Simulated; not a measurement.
Isolated molecules relaxed with PBE0-D4/def2-TZVP; ΔE leaves out vibrations. CCSD(T)/CBS is the MP2 limit (def2-TZVPP, def2-QZVPP) plus CCSD(T) − MP2 in def2-TZVPP, frozen cores. DFT in def2-TZVPP. For Ga outer-core shells are correlated without core-valence functions, which leaves a few kJ/mol of doubt a bond. Scalar relativity is left out up to krypton. Each species was taken in one conformer, which may not be the lowest.

Consider the redistribution: `C[CH](C)[Ga]([OH])[SH]` + `F[SiH](F)S` → `[OH][Ga]([SH])[SH]` + `CC(C)[SiH](F)F`.

| level | ΔE (kJ/mol) |
| --- | --- |
| PBE-D4 | -39.9 |
| r2SCAN-D4 | -44.5 |
| r2SCAN | -44.8 |
| CCSD/def2-TZVPP | -45.5 |

Problem. What does CCSD(T)/CBS give? (Estimate.)

Solution. Computed: -39.2 kJ/mol. The listed levels differ from it by -0.7, -5.3, -5.6, -6.3 kJ/mol.

Largest T1 diagnostic among the species: 0.013.

In def2-TZVPP, CCSD(T) changes the Hartree–Fock value by +14.7 kJ/mol (the triples alone add +1.8 kJ/mol) and MP2 changes it by +16.7 kJ/mol. From PBE to PBE0 (25 % exact exchange), in def2-TZVPP and without D4, ΔE moves by −4.6 kJ/mol.

CCSD(T)/CBS has its own doubt, a few kJ/mol and more with outer-core shells, so smaller differences from it don't rank the levels.

Wall-clock times of runs on species here: PBE0-D4/def2-TZVP vibrational analysis (3 runs), 78 s to 2.8 min each. They ran on 2 threads (processor not recorded), plus one NVIDIA H100 GPU for one of the runs. Some shared GPUs; development build.
